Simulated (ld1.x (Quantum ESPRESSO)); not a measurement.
**Building the PAW potential for zirconium (PBEsol, fully relativistic).**

ld1.x (Quantum ESPRESSO) 7.5 was run on this input:

```
&input
   title='Zr', zed=40., rel=2, dft='PBESOL', iswitch=3,
   config='[Kr] 4d2 5s0 5p0', rel_dist='average',
   nld=5, rlderiv=3.35, eminld=-7.0, emaxld=5.0, deld=0.02
 /
 &inputp
   pseudotype=3, lpaw=.true., tm=.true., lloc=-1, rcloc=1.80,
   nlcc=.true., new_core_ps=.true., rcore=1.40,
   which_augfun='PSQ', rmatch_augfun_nc=.true.,
   file_pseudopw='Zr.UPF', file_wfcaegen='ae.wfc', file_wfcncgen='nc.wfc', file_beta='beta', file_chi='chi', file_wfcusgen='us.wfc'
 /
6
4S  1  0   2.00   0.00  1.55  1.90  0.0
5S  2  0   0.00   0.00  1.55  1.90  0.0
4P  2  1   6.00   0.00  2.05  2.40  0.0
5P  3  1   0.00   0.00  2.05  2.40  0.0
4D  3  2   2.00   0.00  2.60  3.10  0.0
4D  3  2   0.00   2.25  2.60  3.10  0.0
 &test
   configts(1)='4s2 4p6 4d2 5s0 5p0'
 /
```

Command:

```bash
ld1.x < Zr.in > Zr.out
```

Resulting log (shortened: banner, matrices, multipoles, cross overlaps and the repeated all-electron block are left out):

```
Program LD1 v.7.5
     --------------------------- All-electron run ----------------------------

     Zr
     dirac relativistic calculation

     atomic number is 40.00
     dft =PBESOL   lsd =0 sic =0 latt =0  beta=0.20 tr2=1.0E-14
     Exchange-correlation= PBESOL
                           (   1   4  10   8   0   0   0)
     mesh =1225 r(mesh) = 100.59681 a.u. xmin = -7.00 dx = 0.01250
     1 Ry =  13.60569312 eV, c = 137.03599908

     n l j   nl                  e(Ry)          e(Ha)          e(eV)
     Spin orbit split results
     1 0 0.5 1S 1( 2.00)     -1309.7608      -654.8804    -17820.2039
     2 0 0.5 2S 1( 2.00)      -182.3762       -91.1881     -2481.3541
     2 1 0.5 2P 1( 2.00)      -167.0696       -83.5348     -2273.0982
     2 1 1.5 2P 1( 4.00)      -160.7655       -80.3827     -2187.3257
     3 0 0.5 3S 1( 2.00)       -30.7632       -15.3816      -418.5548
     3 1 0.5 3P 1( 2.00)       -25.0664       -12.5332      -341.0455
     3 1 1.5 3P 1( 4.00)       -24.0622       -12.0311      -327.3823
     4 0 0.5 4S 1( 2.00)        -5.0641        -2.5321       -68.9010
     4 1 0.5 4P 1( 2.00)        -3.5340        -1.7670       -48.0826
     4 1 1.5 4P 1( 4.00)        -3.4025        -1.7013       -46.2937
     3 2 1.5 3D 1( 4.00)       -14.0092        -7.0046      -190.6049
     3 2 2.5 3D 1( 6.00)       -13.8257        -6.9128      -188.1080
     4 2 1.5 4D 1( 0.80)        -1.2758        -0.6379       -17.3582
     4 2 2.5 4D 1( 1.20)        -1.2643        -0.6321       -17.2015
     5 0 0.5 5S 1( 0.00)        -1.1687        -0.5844       -15.9012
     5 1 0.5 5P 1( 0.00)        -0.8561        -0.4280       -11.6476
     5 1 1.5 5P 1( 0.00)        -0.8395        -0.4197       -11.4217
     Averaged results
     1 0     1S 1( 2.00)     -1309.7608      -654.8804    -17820.2039
     2 0     2S 1( 2.00)      -182.3762       -91.1881     -2481.3541
     2 1     2P 1( 6.00)      -162.8669       -81.4334     -2215.9165
     3 0     3S 1( 2.00)       -30.7632       -15.3816      -418.5548
     3 1     3P 1( 6.00)       -24.3969       -12.1984      -331.9367
     4 0     4S 1( 2.00)        -5.0641        -2.5321       -68.9010
     4 1     4P 1( 6.00)        -3.4463        -1.7232       -46.8900
     3 2     3D 1(10.00)       -13.8991        -6.9495      -189.1068
     4 2     4D 1( 2.00)        -1.2689        -0.6344       -17.2642
     5 0     5S 1( 0.00)        -1.1687        -0.5844       -15.9012
     5 1     5P 1( 0.00)        -0.8450        -0.4225       -11.4970

     final scf error:  6.2E-15 reached in  30 iterations

     Etot =   -7192.341892 Ry,   -3596.170946 Ha,  -97856.796622 eV

     Ekin =    7432.197517 Ry,    3716.098758 Ha,  101120.198640 eV
     Encl =  -17321.762964 Ry,   -8660.881482 Ha, -235674.591237 eV
     Eh   =    2920.586192 Ry,    1460.293096 Ha,   39736.599462 eV
     Exc  =    -223.362636 Ry,    -111.681318 Ha,   -3039.003487 eV

     normalization and overlap integrals

     s(1S/1S) =  1.000000  <r> =   0.0371  <r2> =    0.0019  r(max) =   0.0241
     s(2S/2S) =  1.000000  <r> =   0.1624  <r2> =    0.0311  r(max) =   0.1368
     s(2P/2P) =  1.000000  <r> =   0.1387  <r2> =    0.0236  r(max) =   0.1066
     s(2P/2P) =  1.000000  <r> =   0.1431  <r2> =    0.0250  r(max) =   0.1107
     s(3S/3S) =  1.000000  <r> =   0.4586  <r2> =    0.2413  r(max) =   0.4111
     s(3P/3P) =  1.000000  <r> =   0.4552  <r2> =    0.2417  r(max) =   0.3960
     s(3P/3P) =  1.000000  <r> =   0.4657  <r2> =    0.2528  r(max) =   0.4060
     s(4S/4S) =  1.000000  <r> =   1.2122  <r2> =    1.6666  r(max) =   1.0764
     s(4P/4P) =  1.000000  <r> =   1.3433  <r2> =    2.0680  r(max) =   1.1602
     s(4P/4P) =  1.000000  <r> =   1.3736  <r2> =    2.1621  r(max) =   1.1896
     s(3D/3D) =  1.000000  <r> =   0.4506  <r2> =    0.2457  r(max) =   0.3451
     s(3D/3D) =  1.000000  <r> =   0.4541  <r2> =    0.2495  r(max) =   0.3495
     s(4D/4D) =  1.000000  <r> =   1.9928  <r2> =    4.7281  r(max) =   1.5662
     s(4D/4D) =  1.000000  <r> =   2.0080  <r2> =    4.7998  r(max) =   1.5662
     s(5S/5S) =  1.000000  <r> =   3.1801  <r2> =   11.3600  r(max) =   2.8537
     s(5P/5P) =  1.000000  <r> =   3.7805  <r2> =   16.0770  r(max) =   3.3572
     s(5P/5P) =  1.000000  <r> =   3.8463  <r2> =   16.6329  r(max) =   3.4422

     ------------------------ End of All-electron run ------------------------

     --------------------- Generating PAW atomic setup --------------------

      Generating local potential from pseudized AE potential:
      Matching radius rcloc =   1.8000

      Local pseudo, rcloc= 1.797 Estimated cut-off energy=     7.32 Ry

      Computing core charge for nlcc:

       r > 1.42 : true rho core
      Core charge pseudized with two Bessel functions
      Integrated core pseudo-charge :   1.09

     Fully relativistic calculation: |psi|^2

     Wfc 4S LC norm =  0.99976409 SC norm =  0.00023590 missing  0.00000000
     Speed at rcutus      0.593 a.u.,  v/c =  0.004329,  (v/c)^2 = -0.00001874

     Wfc 5S LC norm =  0.99995731 SC norm =  0.00004086 missing  0.00000183
     Speed at rcutus      0.553 a.u.,  v/c =  0.004037,  (v/c)^2 =  0.00001630

     Wfc 4P LC norm =  0.99980632 SC norm =  0.00019367 missing  0.00000001
     Speed at rcutus      0.325 a.u.,  v/c =  0.002371,  (v/c)^2 = -0.00000562

     Wfc 4P LC norm =  0.99981362 SC norm =  0.00018636 missing  0.00000002
     Speed at rcutus      0.326 a.u.,  v/c =  0.002379,  (v/c)^2 = -0.00000566

     Wfc 5P LC norm =  0.99996868 SC norm =  0.00003104 missing  0.00000028
     Speed at rcutus      0.528 a.u.,  v/c =  0.003851,  (v/c)^2 =  0.00001483

     Wfc 5P LC norm =  0.99996953 SC norm =  0.00002692 missing  0.00000355
     Speed at rcutus      0.504 a.u.,  v/c =  0.003676,  (v/c)^2 =  0.00001351

     Wfc 4D LC norm =  0.99990703 SC norm =  0.00009292 missing  0.00000005
     Speed at rcutus      0.229 a.u.,  v/c =  0.001671,  (v/c)^2 =  0.00000279

     Wfc 4D LC norm =  0.99990833 SC norm =  0.00009074 missing  0.00000093
     Speed at rcutus      0.235 a.u.,  v/c =  0.001718,  (v/c)^2 =  0.00000295
      Wfc-us  4S rcutus= 1.889  Estimated cut-off energy=    15.21 Ry
      Wfc-us  5S rcutus= 1.889  Estimated cut-off energy=    30.77 Ry
      Wfc-us  4P rcutus= 2.426  Estimated cut-off energy=    14.81 Ry
      Wfc-us  4P rcutus= 2.426  Estimated cut-off energy=    14.75 Ry
      Wfc-us  5P rcutus= 2.426  Estimated cut-off energy=    28.08 Ry
      Wfc-us  5P rcutus= 2.426  Estimated cut-off energy=    27.94 Ry
      Wfc-us  4D rcutus= 3.115  Estimated cut-off energy=    12.30 Ry
      Wfc-us  4D rcutus= 3.115  Estimated cut-off energy=    12.29 Ry
      Wfc-us  4D rcutus= 3.115  Estimated cut-off energy=    14.46 Ry
      Wfc-us  4D rcutus= 3.115  Estimated cut-off energy=    14.40 Ry

     Required augmentation: PSQ   radius:    3.100000

     Q pseudized with Bessel functions
     Expected ecutrho=     143.2870 due to l1=  0   l2=  2

     Estimated PAW energy = -301.402547 Ryd

     ------------------- End of pseudopotential generation -------------------

     Computing logarithmic derivative in   3.33639
     Computing logarithmic derivative in   3.33639
     Computing the partial wave expansion
     R is outside the sphere for l=    0 j= 0.50
     R is outside the sphere for l=    0 j= 0.50
     R is outside the sphere for l=    1 j= 0.50
     R is outside the sphere for l=    1 j= 0.50
     R is outside the sphere for l=    1 j= 1.50
     R is outside the sphere for l=    1 j= 1.50
     R is outside the sphere for l=    2 j= 1.50
     R is outside the sphere for l=    2 j= 1.50
     R is outside the sphere for l=    2 j= 2.50
     R is outside the sphere for l=    2 j= 2.50

     ---------------------- Testing the pseudopotential ----------------------

     Zr
     dirac relativistic calculation

     atomic number is 40.00   valence charge is 12.00
     dft = SLA  PW   PSX  PSC   lsd =0 sic =0 latt =0  beta=0.20 tr2=1.0E-14
     mesh =1225 r(mesh) = 100.59681 xmin = -7.00 dx = 0.01250

     n l  j  nl             e AE (Ry)       e PS (Ry)    De AE-PS (Ry)
     1 0 0.5 4S   1( 2.00)       -5.06413       -5.06413       -0.00000
     2 1 0.5 4P   1( 2.00)       -3.53401       -3.53401       -0.00000
     2 1 1.5 4P   1( 4.00)       -3.40252       -3.40252       -0.00000
     3 2 1.5 4D   1( 0.80)       -1.27580       -1.27580       -0.00000
     3 2 2.5 4D   1( 1.20)       -1.26429       -1.26429       -0.00000
     2 0 0.5 5S   1( 0.00)       -1.16872       -1.16871       -0.00000
     3 1 0.5 5P   1( 0.00)       -0.85608       -0.85608       -0.00000
     3 1 1.5 5P   1( 0.00)       -0.83948       -0.83948       -0.00000

     eps = 6.5E-15  iter = 41

     Etot =   -7192.341892 Ry,   -3596.170946 Ha,  -97856.796622 eV
     Etotps =  -301.402543 Ry,    -150.701272 Ha,   -4100.790507 eV

     Ekin =     136.778151 Ry,      68.389075 Ha,    1860.961545 eV
     Encl =    -277.191037 Ry,    -138.595519 Ha,   -3771.376187 eV
     Ehrt =      62.372984 Ry,      31.186492 Ha,     848.627676 eV
     Ecxc =    -223.362640 Ry,    -111.681320 Ha,   -3039.003541 eV
     (Ecc =      -1.107302 Ry,      -0.553651 Ha,     -15.065609 eV)

     ---------------------- End of pseudopotential test ----------------------
```

Generation and configuration tests took about 2.5 s on one core of a shared server CPU.

Transferability test of the new file with ld1.x, input:

```
&input
   title='Zr', zed=40., rel=2, dft='PBESOL', iswitch=2,
   config='[Kr] 4d2 5s0 5p0', rel_dist='average'
 /
 &test
   file_pseudo='Zr.UPF', nconf=8,
   configts(1)='4s2 4p6 4d2 5s0 5p0',
   configts(2)='4s2 4p6 4d2 5s2 5p0',
   configts(3)='4s2 4p6 4d2 5s1 5p0',
   configts(4)='4s2 4p6 4d1 5s0 5p0',
   configts(5)='4s2 4p6 4d2 5s1 5p1',
   configts(6)='4s2 4p6 4d3 5s0 5p0',
   configts(7)='4s2 4p6 4d0 5s0 5p0',
   configts(8)='4s2 4p6 4d2 5s0 5p2'
 /
```

```bash
ld1.x < Zr.test.in > Zr.test.out
```

Pseudopotential blocks of its output, shortened (energy terms left out):

```
     ---------------------- Testing the pseudopotential ----------------------

     n l  j  nl             e AE (Ry)       e PS (Ry)    De AE-PS (Ry)
     1 0 0.5 4S   1( 2.00)       -5.06413       -5.06413       -0.00000
     2 1 0.5 4P   1( 2.00)       -3.53401       -3.53401       -0.00000
     2 1 1.5 4P   1( 4.00)       -3.40252       -3.40252       -0.00000
     3 2 1.5 4D   1( 0.80)       -1.27580       -1.27580       -0.00000
     3 2 2.5 4D   1( 1.20)       -1.26429       -1.26429       -0.00000
     2 0 0.5 5S   1( 0.00)       -1.16872       -1.16871       -0.00000
     3 1 0.5 5P   1( 0.00)       -0.85608       -0.85608       -0.00000
     3 1 1.5 5P   1( 0.00)       -0.83948       -0.83948       -0.00000

     eps = 9.6E-15  iter =144

     Etot =   -7192.341892 Ry,   -3596.170946 Ha,  -97856.796622 eV
     Etotps =  -301.402543 Ry,    -150.701272 Ha,   -4100.790507 eV

     ---------------------- End of pseudopotential test ----------------------
```

The test run then stopped with an error in new_paw_hamiltonian: “negative rho”.
